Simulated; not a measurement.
Ra, 88 electrons, occupied as [Rn] 7s2. All-electron calculation, scalar-relativistic Kohn-Sham, PBE, spin-unpolarised, spherical densities, finite nucleus; Fermi nuclear charge, rms radius 5.7211 fm. Program: a radial shooting solver on a logarithmic mesh with Libxc functionals. Some entries of the table are withheld. Estimate them.

orbital  occ.  eigenvalue (hartree)  <1/r> (bohr^-1)
1s          2             -3826.344            113.5
2s          2             -703.2831            26.72
2p          6                   (1)            22.83
3s          2             -174.4632              (2)
3p          6             -143.4375            8.773
3d         10             -114.5808            8.180
4s          2             -42.80087            4.293
4p          6             -32.64369            3.815
4d         10             -21.76910            3.443
4f         14             -10.01603            3.087
5s          2              -8.89960            1.891
5p          6              -5.86694            1.633
5d         10              -2.54392              (3)
6s          2                   (4)              (5)
6p          6              -0.60966           0.6120
7s          2              -0.12052           0.2628
6d          0              -0.04837           0.3046
7p          0              -0.03716           0.1785

Answer. 
(1) 2p eigenvalue (hartree): -592.9109
(2) 3s <1/r> (bohr^-1): 9.882
(3) 5d <1/r> (bohr^-1): 1.322
(4) 6s eigenvalue (hartree): -1.28333
(5) 6s <1/r> (bohr^-1): 0.7786

Cost: the calculation behind this took 4.8 s on one thread (processor not recorded).
